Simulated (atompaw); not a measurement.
**Plane-wave convergence, PAW (atompaw) potential for strontium (Sr)**

Sr (Z = 38), PAW, made with atompaw 4.2.0.5 (PBE, scalar-relativistic). Core [Ar] 3d10, reference 4s2 4p6 4d0 5s2 5p0. Waves: 4s (bound): rc 2.00 bohr; 5s (bound): rc 2.15 bohr; 4p (bound): rc 2.05 bohr; 5p (bound, empty): rc 2.75 bohr; 4d (bound, empty): rc 2.70 bohr; 4d channel at 0.2 Ry: rc 2.70 bohr. Local part: bessel scheme, radius 2.25 bohr. Core correction: smooth core density matched at 1.75 bohr. Augmentation charge: sinc compensation charge, radius 2.40 bohr; PAW radius 2.75 bohr; waves and projectors: custom polynom2 7 10 vanderbiltortho.

The pseudo-atom Hamiltonian at the reference potential is diagonalised in spherical Bessel functions j_l(qr) that vanish at 20 bohr, with q² up to the cutoff. All-electron valence levels (Ry): 4s -3.0061, 5s -0.2592, 4p -1.6774, 5p -0.0944, 4d -0.0942.

Question: How do the lowest levels (Ry) of each channel move with the cutoff, and are there ghosts?

Answer:

```csv
cutoff (Ry),s #1,s #2,p #1,p #2,d #1,f #1,f #2,Σ f·Δε (mRy)
8,-2.9754,-0.2586,-1.4405,-0.0926,-0.0759,0.0907,0.2003,1483.7
10,-2.9974,-0.2589,-1.6022,-0.0937,-0.0828,0.0906,0.2003,469.4
12,-3.0040,-0.2589,-1.6536,-0.0941,-0.0887,0.0906,0.2003,147.9
15,-3.0056,-0.2590,-1.6740,-0.0941,-0.0916,0.0906,0.2003,21.9
18,-3.0061,-0.2591,-1.6767,-0.0942,-0.0920,0.0906,0.2003,4.4
21,-3.0061,-0.2592,-1.6773,-0.0943,-0.0925,0.0906,0.2003,0.8
25,-3.0061,-0.2592,-1.6774,-0.0943,-0.0932,0.0906,0.2003,0.2
30,-3.0061,-0.2592,-1.6774,-0.0943,-0.0937,0.0906,0.2003,0.2
400,-3.0061,-0.2592,-1.6774,-0.0944,-0.0942,0.0906,0.2003,0.0
```

Result: no extra level below or beside the all-electron valence levels (s, p, d, f tested); 10 mRy is reached at 18 Ry and 1 mRy at 21 Ry.

The atompaw run behind this took 7 s (wall time) on one thread (processor not recorded).
